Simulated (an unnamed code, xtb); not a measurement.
## Relative energy of two structures of C2H3AlF2Zn

We compare X, `C=[CH][Zn][Al]([F])[F]`, a singlet, with Y, a singlet given by its coordinates. Both are isolated molecules in the gas phase, relaxed with PBE0-D3(BJ)/def2-SVP.

X (Å):

```xyz
9

C    -0.8863   -0.1145    2.4354
C    -0.6138   -0.1684    1.1239
Al    3.4702    0.1373   -0.4984
F     4.4580   -1.1886   -0.7056
F     4.1561    1.5898   -0.9417
Zn    1.1822   -0.0354    0.3916
H    -0.1085    0.0098    3.1998
H    -1.9090   -0.1915    2.8292
H    -1.4790   -0.2953    0.4559
```

Y (Å):

```
atom    x (Å)    y (Å)    z (Å)
   C  -0.7065  -0.6291  -1.9355
   C  -0.2027   0.3203  -1.3389
  Al   0.4785   1.4316   0.1638
   F  -0.9536   1.0668   1.1163
   F   1.2910   0.0366   0.8606
  Zn  -0.5656  -0.9501   0.5932
   H   1.1274   2.8554   0.1231
   H  -1.1377  -1.4222  -2.5254
   H  -1.1235  -2.2921   1.1022
```

Close contacts (Å): C1–C2 1.23, C1–Zn6 2.55, C2–Al3 1.99, C2–Zn6 2.34, Al3–F4 1.76, Al3–F5 1.76, Al3–Zn6 2.64, F4–Zn6 2.12, F5–Zn6 2.12, C1–H8 1.08, Al3–H7 1.57, Zn6–H9 1.54.

Task: Which of the two would you expect CCSD(T)/def2-SVP + ΔMP2/def2-TZVPP electronic energies to favour?

Result: Structure X; the calculation gives E(Y) − E(X) = +18.7 kcal/mol.

How the difference moves with the method:

```json
{"level": "PBE0-D3(BJ)/def2-SVP", "geometry": "PBE0-D3(BJ)/def2-SVP", "E(Y) − E(X) (kcal/mol)": "+15.5", "departure from the last row (kcal/mol)": "−3.2", "job, with rough time for the two": "optimisation, 2.2 min"}
{"level": "HF/def2-SVP", "geometry": "PBE0-D3(BJ)/def2-SVP", "E(Y) − E(X) (kcal/mol)": "+8.1", "departure from the last row (kcal/mol)": "−10.6", "job, with rough time for the two": "part of the CCSD(T) run"}
{"level": "MP2/def2-SVP", "geometry": "PBE0-D3(BJ)/def2-SVP", "E(Y) − E(X) (kcal/mol)": "+4.8", "departure from the last row (kcal/mol)": "−13.9", "job, with rough time for the two": "part of the CCSD(T) run"}
{"level": "CCSD(T)/def2-SVP", "geometry": "PBE0-D3(BJ)/def2-SVP", "E(Y) − E(X) (kcal/mol)": "+6.5", "departure from the last row (kcal/mol)": "−12.1", "job, with rough time for the two": "single point"}
{"level": "CCSD(T)/def2-SVP + ΔMP2/def2-TZVPP", "geometry": "PBE0-D3(BJ)/def2-SVP", "E(Y) − E(X) (kcal/mol)": "+18.7", "departure from the last row (kcal/mol)": "", "job, with rough time for the two": "single point, 95 s"}
```

The levels shown agree on the order. The largest departure from CCSD(T)/def2-SVP + ΔMP2/def2-TZVPP is that of MP2/def2-SVP, 13.9 kcal/mol. A small imaginary or near-zero mode remains, so no thermal terms are given. Levels run at GFN2-xTB geometries aren't shown. The last row adds to CCSD(T) the change of the MP2 difference between the two basis sets, here +12.1 kcal/mol, a large step that makes the value less sure.

The correlated steps freeze 14 core orbitals; the last core shell of Zn is correlated, in a basis made for valence electrons. Run with the unnamed code; the last row on 2 threads of Arm Neoverse V1 on a shared host.
